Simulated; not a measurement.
Values are calculated unless marked as measured or tabulated.
Q: Isoelectronic series with 53 electrons, each ion in its NIST ground configuration. Code: a radial shooting solver on a logarithmic mesh with Libxc functionals. Model: Dirac Kohn-Sham, PBE, spin-unpolarised, spherical densities, point nucleus; open shells are shared between the two j in proportion to 2j + 1. Total energies (hartree) and orbital eigenvalues (hartree) (* marks an orbital that is empty in some or all of the ions):

ion,configuration,E (hartree),5s1/2*,4f7/2,4f5/2
Lu18+,[Kr] 4d10 4f7,-14461.7545,-15.22397,-15.83580,-15.92234
Hf19+,[Kr] 4d10 4f7,-14960.6272,-16.51918,-17.45010,-17.54702
Ta20+,[Kr] 4d10 4f7,-15469.5670,-17.86365,-19.13132,-19.23942
W21+,[Kr] 4d10 4f7,-15988.6762,-19.25750,-20.87892,-20.99903
Re22+,[Kr] 4d10 4f7,-16518.0615,-20.70092,-22.69242,-22.82542
Os23+,[Kr] 4d10 4f7,-17057.8345,-22.19414,-24.57143,-24.71822
Ir24+,[Kr] 4d10 4f7,-17608.1117,-23.73741,-26.51557,-26.67711
Pt25+,[Kr] 4d10 4f7,-18169.0145,-25.33104,-28.52454,-28.70182
Au26+,[Kr] 4d10 4f7,-18740.6698,-26.97534,-30.59806,-30.79211
Hg27+,[Kr] 4d10 4f7,-19323.2104,-28.67068,-32.73587,-32.94776
Pb29+,[Kr] 4d10 4f7,-20521.5075,-32.21604,-37.20351,-37.45448
Bi30+,[Kr] 4d10 4f7,-21137.5602,-34.06693,-39.53295,-39.80525
Po31+,[Kr] 4d10 4f7,-21765.0914,-35.97058,-41.92590,-42.22078
At32+,[Kr] 4d10 4f7,-22404.2670,-37.92751,-44.38223,-44.70099
Rn33+,[Kr] 4d10 4f7,-23055.2607,-39.93824,-46.90179,-47.24576
Fr34+,[Kr] 4d10 4f7,-23718.2548,-42.00334,-49.48444,-49.85503
Ra35+,[Kr] 4d10 4f7,-24393.4406,-44.12342,-52.13008,-52.52872
Ac36+,[Kr] 4d10 4f7,-25081.0188,-46.29911,-54.83859,-55.26677
Th37+,[Kr] 4d10 4f7,-25781.2004,-48.53107,-57.60988,-58.06913
Pa38+,[Kr] 4d10 4f7,-26494.2075,-50.82002,-60.44384,-60.93575
U39+,[Kr] 4d10 4f7,-27220.2738,-53.16670,-63.34038,-63.86660

Estimate the row of Tl28+ ([Kr] 4d10 4f7).

A: E (hartree) -19916.7747; 5s1/2* -30.41744; 4f7/2 -34.93776; 4f5/2 -35.16861.

Cost: 22 timed runs behind this took 0.1 to 0.11 s of wall time each (median 0.11 s), on one thread (processor not recorded).
